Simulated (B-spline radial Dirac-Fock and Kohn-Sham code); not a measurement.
**X-ray scattering factor of Hg⁺**

System: mercury as Hg⁺, configuration [Xe] 4f14 5d10 6s1, inside a Watson sphere of charge -1 and radius 2 Å (a model of the Madelung potential; inside it an electron's potential energy is raised by 7.2 eV).

These are calculated numbers from an atomic code on a B-spline grid; the model is relativistic Hartree-Fock (Dirac-Fock) wave functions, averaged over the configuration. f₀ is the Fourier transform of the spherical electron density, S the Waller-Hartree incoherent function, and s = sin θ/λ. The electron scattering factor follows from the Mott-Bethe formula f_e = 0.023934 Å⁻¹·(Z − f₀)/s².

```tsv
s (Å⁻¹)	f₀	S	f_e (Å)
0	79.000	0.000	–
0.05	78.089	1.078	18.296
0.1	75.608	3.583	10.513
0.15	72.117	6.383	8.385
0.2	68.165	9.024	7.081
0.25	64.137	11.502	6.075
0.3	60.258	13.883	5.250
0.35	56.640	16.200	4.564
0.4	53.324	18.464	3.990
0.45	50.311	20.670	3.509
0.5	47.575	22.803	3.104
0.6	42.805	26.765	2.473
0.7	38.741	30.217	2.015
0.8	35.175	33.163	1.676
0.9	31.985	35.714	1.419
1	29.117	37.995	1.218
1.1	26.557	40.095	1.057
1.2	24.304	42.058	0.926
1.4	20.688	45.662	0.724
1.6	18.111	48.916	0.579
1.8	16.295	51.863	0.471
2	14.949	54.494	0.389
2.5	12.361	59.658	0.259
3	10.048	63.203	0.186
3.5	8.079	65.779	0.141
4	6.642	67.781	0.110
5	5.090	70.727	0.072
6	4.309	72.761	0.050
```

f₀ starts at the number of electrons, 79, and has fallen to half at s ≈ 0.68 Å⁻¹. The sum of ⟨r²⟩ over the electrons is 50.75 bohr². For an ion f_e diverges as s goes to zero, because of the net charge.
